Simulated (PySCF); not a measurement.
## A survey of 29Si NMR shifts

How the numbers were obtained: geometry from GFN2-xTB, PBE0/pcSseg-1 with gauge-including orbitals, in PySCF 2.14.0 with density-fitted response routines (averaged over atoms made equivalent by symmetry, fast rotation or ring inversion, a single conformation, relativity neglected, gas phase).

Shieldings were converted by a linear fit to measured shifts: 29Si (scatter 8.9 ppm rms, 25.8 ppm with the 6 outliers that the fit left out vs TMS, solution or neat liquid). A few per cent of atoms miss by over 2 rms, more outside the fitted compound classes.

**Question.** Give the 29Si shifts of `CO[C@@H]1[Si@@H](SC)[C@@]1(C)C=O`, `C1CC1OC1C[SiH2]C1`, `C[SiH2]CCC(F)(F)F`.

**Answer.** 
```json
{"compound": "CO[C@@H]1[Si@@H](SC)[C@@]1(C)C=O", "environment": "silicon bonded to 2 C, S, H, in a 3-membered ring", "δ (ppm)": "-74.8"}
{"compound": "C1CC1OC1C[SiH2]C1", "environment": "silicon bonded to 2 C, 2 H, in a 4-membered ring", "δ (ppm)": "-55.7"}
{"compound": "C[SiH2]CCC(F)(F)F", "environment": "silicon bonded to 2 C, 2 H", "δ (ppm)": "-39.0"}
```

**Question.** Order these by 29Si shift, lowest first.
A. C=C[C@@]1(CO)[SiH2][C@H]1C
B. CCO/C=C/[Si@@H]1OCCS1
C. CCC(F)(F)[SiH2]CF
D. FC(F)OCO[SiH]1CCC1
E. CC(=S)[SiH2]C(F)(F)F
F. C=C[SiH]1CCOCC1

**Answer.** A (-106.4 ppm, silicon bonded to 2 C, 2 H, in a 3-membered ring), E (-67.2 ppm, silicon bonded to 2 C, 2 H), C (-48.7 ppm, silicon bonded to 2 C, 2 H), F (-37.9 ppm, silicon bonded to 3 C, H, in a 6-membered ring), D (-6.6 ppm, silicon bonded to 2 C, O, H, in a 4-membered ring), B (2.4 ppm, silicon bonded to C, O, S, H, in a 5-membered ring).

Time and hardware: 9 timed runs behind this (PBE0/pcSseg-1 NMR shielding; inputs of 13 to 22 atoms) needed 30 s to 1.8 min of wall time each (median 46 s), on one thread of various AMD EPYC, Arm Neoverse and Intel Xeon processors (where recorded). Some hosts were shared with other jobs, which can slow a run.
